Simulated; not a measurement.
Consider the redistribution: `FC(F)(F)C1=CC(C(F)(F)F)=[O+][Zn-]([Cl])[O]1` + `[F][In]([F])[SiH3]` → `[SiH3][Zn][Cl]` + `FC(F)(F)C1=CC(C(F)(F)F)=[O+][In-]([F])([F])[O]1`.

Computed with an electronic-structure code on PBE0-D4/def2-TZVP structures; ΔE is electronic, products minus reactants. CCSD(T)/CBS adds triple-zeta CCSD(T) − MP2 to the extrapolated MP2 energy (def2 sets, frozen cores). def2 core potentials past Kr. For In outer-core shells are correlated without core-valence functions, which leaves a few kJ/mol of doubt a bond. Scalar relativity is left out up to krypton.

`FC(F)(F)C1=CC(C(F)(F)F)=[O+][Zn-]([Cl])[O]1`:

Z-matrix (Å, degrees):
```
C
F 1 1.331
F 1 1.330 2 108.2
F 1 1.330 2 108.2 3 117.4
C 1 1.539 2 112.4 3 -121.3
O 5 1.256 1 113.0 2 -179.7
C 5 1.391 1 118.9 2 0.3
Zn 6 1.943 5 124.0 1 -180.0
C 7 1.391 5 122.1 1 180.0
H 7 1.078 5 119.0 1 -0.0
Cl 8 2.104 6 133.2 5 180.0
O 8 1.943 6 93.6 5 -0.0
C 9 1.539 7 118.9 5 -180.0
F 13 1.332 9 112.4 7 -0.2
F 13 1.330 9 109.7 7 120.2
F 13 1.330 9 109.7 7 -120.6
```

`[F][In]([F])[SiH3]`:

```xyz
7

F     0.367   -0.378    2.882
In    0.535   -0.708    0.973
F     1.673   -2.274    0.799
Si   -0.506    0.650   -0.907
H    -0.648   -0.220   -2.098
H     0.406    1.784   -1.195
H    -1.826    1.146   -0.453
```

`[SiH3][Zn][Cl]`:

Cartesian coordinates in Å:
```
Si -0.467 -0.576 0.463
Zn 0.788 0.972 -0.783
Cl 1.918 2.366 -1.904
H -0.054 -1.967 0.138
H -0.267 -0.357 1.921
H -1.918 -0.438 0.165
```

`FC(F)(F)C1=CC(C(F)(F)F)=[O+][In-]([F])([F])[O]1`:

```xyz
17

F    -3.281   -1.121   -0.222
C    -2.083   -1.638   -0.469
F    -2.103   -2.206   -1.669
F    -1.841   -2.583    0.437
C    -1.023   -0.521   -0.444
C     0.019   -0.609    0.473
C     1.028    0.340    0.584
C     2.128    0.129    1.642
F     1.951   -0.991    2.337
F     3.313    0.066    1.045
F     2.132    1.151    2.490
O     1.193    1.398   -0.077
In   -0.063    2.089   -1.623
F     0.849    1.930   -3.310
F    -1.017    3.649   -1.027
O    -1.247    0.374   -1.300
H     0.045   -1.460    1.133
```

```json
{"species": "`FC(F)(F)C1=CC(C(F)(F)F)=[O+][Zn-]([Cl])[O]1`", "CCSD(T)/CBS(def2) energy (Eh)": "-3178.21291"}
{"species": "`[F][In]([F])[SiH3]`", "CCSD(T)/CBS(def2) energy (Eh)": "-680.34480"}
{"species": "`[SiH3][Zn][Cl]`", "CCSD(T)/CBS(def2) energy (Eh)": "-2529.09474"}
{"species": "`FC(F)(F)C1=CC(C(F)(F)F)=[O+][In-]([F])([F])[O]1`", "CCSD(T)/CBS(def2) energy (Eh)": "-1329.45271"}
```

(1) Work out ΔE.

Largest T1 diagnostic among the species: 0.016.

Answers

(1) ΔE = (-2529.09474) + (-1329.45271) − (-3178.21291) − (-680.34480) = 0.01026 Eh = +26.9 kJ/mol.

Leaving LDA and LC-ωPBE aside and taking each functional with its dispersion term where it has one, the values, not all of them listed here, spread over 15.4 kJ/mol, from B97M-V to BHLYP-D4. LDA lies +7.4 kJ/mol from PBE without D4. From PBE to PBE0 (25 % exact exchange), in def2-TZVPP and without D4, ΔE moves by +3.4 kJ/mol.

Wall times of runs on species here (6 to 17 atoms): LC-wPBE/def2-TZVPP single point (4 runs), 2.2 to 4 s each on 2 to 11 threads, plus one NVIDIA H100 GPU for 2 of the runs; PBE0-D4/def2-TZVPP single point (4 runs), 2 to 3.6 s each on 2 to 11 threads, plus one NVIDIA H100 GPU for 2 of the runs; BHLYP-D4/def2-TZVPP single point (4 runs), 2 to 7 s each on 2 to 11 threads, plus one NVIDIA H100 GPU for 2 of the runs; PBE0-D4/def2-TZVP relaxation (4 runs), 12 to 47 s each on 2 to 11 threads, plus one NVIDIA H100 GPU for 2 of the runs; CCSD(T)/def2-TZVPP single point (2 runs), 2.5 s to 1.9 min each on one NVIDIA H100 GPU, with 2 to 11 threads; PBE0-D4/def2-TZVP vibrational analysis (3 runs), 77 s to 1.8 min each on 2 to 11 threads, plus one NVIDIA H100 GPU for one of the runs. They ran on AMD EPYC 7R13 or Arm Neoverse V2. The hosts and some GPUs were shared, and the program was a development build.
